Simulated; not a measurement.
Species: He+. Configuration: 1s0.75 2s0.25 (fractional occupations, a model configuration). Calculated with a radial shooting solver on a logarithmic mesh with Libxc functionals: Dirac Kohn-Sham, LDA (Slater exchange, Perdew-Wang correlation), spin-unpolarised, spherical densities, point nucleus.

X-ray form factor f0, the Fourier transform of the density (f0(0) = 1):

| sin(theta)/lambda (1/angstrom) | f0 (electrons) |
|---|---|
| 0.05 | 0.930 |
| 0.1 | 0.791 |
| 0.15 | 0.675 |
| 0.2 | 0.597 |
| 0.25 | 0.533 |
| 0.3 | 0.472 |
| 0.4 | 0.357 |
| 0.5 | 0.260 |
| 0.6 | 0.187 |
| 0.8 | 0.097 |
| 1 | 0.053 |
| 1.25 | 0.026 |
| 1.5 | 0.014 |
| 2 | 0.005 |

Time and hardware: the calculation behind this took 0.04 s of wall time on one thread (processor not recorded).
